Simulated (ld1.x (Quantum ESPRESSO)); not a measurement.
# Scattering properties, TM potential for No

```json
{
  "Element": "nobelium (No)",
  "Generator": "ld1.x (Quantum ESPRESSO) 7.5",
  "Type": "norm-conserving Troullier–Martins (Kleinman–Bylander form)",
  "Functional": "LDA (PZ)",
  "Relativity": "scalar-relativistic",
  "Frozen core": "[Xe] 4f14 5d10",
  "Valence charge": "24",
  "Reference configuration": "5f13 6s2 6p6 6d1 7s2 7p0",
  "Partial waves": "6s (bound): rc 1.95 bohr; 6p (bound): rc 1.70 bohr; 6d (bound): rc 2.90 bohr; 5f (bound): rc 1.20 bohr",
  "Local potential": "all-electron potential smoothed inside 1.60 bohr (lloc = -2)",
  "Core correction": "a·sin(br)/r model core inside 1.25 bohr"
}
```

Occupied shells without a wave of their own: 7s. They enter only through the test configuration that unscreens the potential, and ld1.x also counts them in the model core charge.

The phase is arctan(r·u′/u) with u = r·R(r), unwrapped; energies in Ry, scanned from -7 to 5 Ry. A pole is an energy at which the radial function vanishes at the test radius. The pseudo phase is shifted by a multiple of π to meet the all-electron one at the reference energy, and phase errors are pseudo minus all-electron; the curves can meet again beyond the range given. Levels narrower than the energy grid can be missing from the lists of poles. n/a: not evaluated, since a narrow level or a reset projector energy made the automatic matching unsafe.

```tsv
channel	radius (bohr)	reference energy (Ry)	poles, all-electron	poles, pseudo	unbroken range about the reference energy with phases within 0.05 rad	phase error 1 Ry above the reference energy (rad)
s	3.14	-5.07	1.20	1.09	n/a	n/a
p	3.14	-2.16	-2.09, 2.94	-2.09, 2.87	below 5.0	-0.000
d	3.14	-0.12	0.56	0.56	below 2.1	-0.002
f	3.14	-0.82	-0.80, 3.28	-0.80, 3.39	below 1.3	+0.001
```

ld1.x takes every shell without a wave as core, so the model core holds the 7s electrons as well and exchange and correlation see them twice. This cancels in the reference configuration, but the file is broken for other ones, and its errors say nothing about a proper core correction.

Phases in the f channel:

| E (Ry) | all-electron | pseudo |
| --- | --- | --- |
| -7.00 | 1.455 | 1.455 |
| -6.48 | 1.451 | 1.451 |
| -5.96 | 1.446 | 1.446 |
| -5.44 | 1.441 | 1.441 |
| -4.92 | 1.435 | 1.435 |
| -4.40 | 1.428 | 1.428 |
| -3.88 | 1.420 | 1.420 |
| -3.36 | 1.410 | 1.410 |
| -2.84 | 1.399 | 1.399 |
| -2.32 | 1.384 | 1.384 |
| -1.80 | 1.363 | 1.364 |
| -1.28 | 1.331 | 1.331 |
| -0.76 | -1.716 | -1.716 |
| -0.24 | -1.863 | -1.863 |
| 0.28 | -1.961 | -1.959 |
| 0.80 | -2.180 | -2.172 |
| 1.32 | -2.991 | -2.940 |
| 1.84 | -4.188 | -4.152 |
| 2.36 | -4.522 | -4.504 |
| 2.88 | -4.651 | -4.637 |
| 3.40 | -4.728 | -4.713 |
| 3.92 | -4.793 | -4.773 |
| 4.44 | -4.867 | -4.835 |
| 4.96 | -4.991 | -4.921 |

Time and hardware: the calculation behind this took 5.4 s of wall time on one thread (processor not recorded).
